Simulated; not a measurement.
Kinetic energies: the exact non-interacting value of the Kohn-Sham orbitals and orbital-free approximations, as 100 (|E| - |E exact|)/|E exact|, negative where the magnitude is too small. Species: Cr [Ar] 3d5 4s1; Rn [Rn]; Bh [Rn] 5f14 6d5 7s2. Method: non-relativistic Kohn-Sham, PBE, spin-polarised, spherical densities, point nucleus; computed with a radial shooting solver on a logarithmic mesh with Libxc functionals. Every spin shell is full or empty, so the densities are truly spherical. Functionals are evaluated on that one density, not self-consistently.

functional            Cr       Rn       Bh
exact (hartree)  1043.36  21865.8  36733.1
Thomas-Fermi       -6.70    -4.49    -4.19
von Weizsacker    -46.58   -65.46   -67.91
TF + vW           +46.72   +30.05   +27.90
TF + vW/9          -0.77    -0.66    -0.62
LC94               -0.02    +0.04    +0.04
APBEK              +0.09    +0.06    +0.06
revAPBEK           +0.37    +0.19    +0.17
Perdew 92          -0.76    -0.65    -0.62
Thakkar            -0.38    -0.78    -0.85
Pearson            -1.36    -0.80    -0.75
LKT               +25.85   +15.49   +14.28
PG1               +20.64   +12.07   +11.10
DePristo-Kress     -0.08    -0.18    -0.19
Ernzerhof          -0.30    -0.45    -0.44

Time and hardware: 3 timed runs behind this needed 0.16 to 0.33 s of wall time each, on one thread (processor not recorded).
